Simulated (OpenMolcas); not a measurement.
Co2+ (d7) in a complex was computed by SS-CASPT2, IPEA 0.25 Eh, real shift 0.3 Eh with the d shell active (OpenMolcas, ANO-RCC-VDZP on the metal). Its lowest spin-free states, and all those of the highest spin:

```json
{"2S+1": "4", "Degeneracy": "2", "E (cm-1)": "0"}
{"2S+1": "4", "Degeneracy": "1", "E (cm-1)": "1370"}
{"2S+1": "4", "Degeneracy": "2", "E (cm-1)": "1870"}
{"2S+1": "4", "Degeneracy": "2", "E (cm-1)": "4920"}
{"2S+1": "4", "Degeneracy": "1", "E (cm-1)": "14290"}
{"2S+1": "2", "Degeneracy": "2", "E (cm-1)": "14750"}
{"2S+1": "2", "Degeneracy": "2", "E (cm-1)": "15180"}
{"2S+1": "2", "Degeneracy": "2", "E (cm-1)": "15220"}
{"2S+1": "2", "Degeneracy": "1", "E (cm-1)": "16150"}
{"2S+1": "2", "Degeneracy": "2", "E (cm-1)": "17210"}
{"2S+1": "2", "Degeneracy": "2", "E (cm-1)": "18230"}
{"2S+1": "4", "Degeneracy": "2", "E (cm-1)": "18270"}
```

**Question.** Is the site octahedral, tetrahedral or cube-like, axial, or of lower symmetry?

**Answer.** The states with 2S+1 = 4 have orbital degeneracies 2, 1, 2, 2, 1, 2. There are pairs but no triples, so the site is axial: not cubic, but with a proper or improper axis of order three or more. The run had Co2+ with 2 ligands (cyanide (C-bound)) in linear coordination (D∞h) at 1.87 Å. Ligand basis ANO-RCC-VDZP.

A single d shell leaves out the double-shell effect, which counts most for late 3d ions, where the CASPT2 field can be off either way by tens of per cent. Ligand-to-metal charge-transfer states are missing. With cyanide B can be far above the real value. With no ligand orbital active B as a rule stays too high, so bands that hang on it stand too high and its fall with covalency is understated. No π* orbital is active, which lowers the field, and the bond length is a model value, so 10Dq can be off either way by tens of per cent, and charge-transfer states below the high d-d states are missing. The distance lies 6 % over the 1.77 Å that this model takes as the normal distance (a Shannon-type radius plus a fixed donor radius); by an R⁻⁵ law this alone changes a d-shell field by about -24 %. No measured value stands beside these numbers; the geometry is a model, was not optimised and need not be the one that this ion takes.

Cost: the OpenMolcas run behind this (5 atoms in its input) took 30 s of wall time on one thread of Arm Neoverse V1. The command was `OMP_NUM_THREADS=1 MOLCAS_MEM=2457 MOLCAS_PROJECT=a pymolcas a.inp > a.log`. The host was shared with other jobs, which can slow a run.
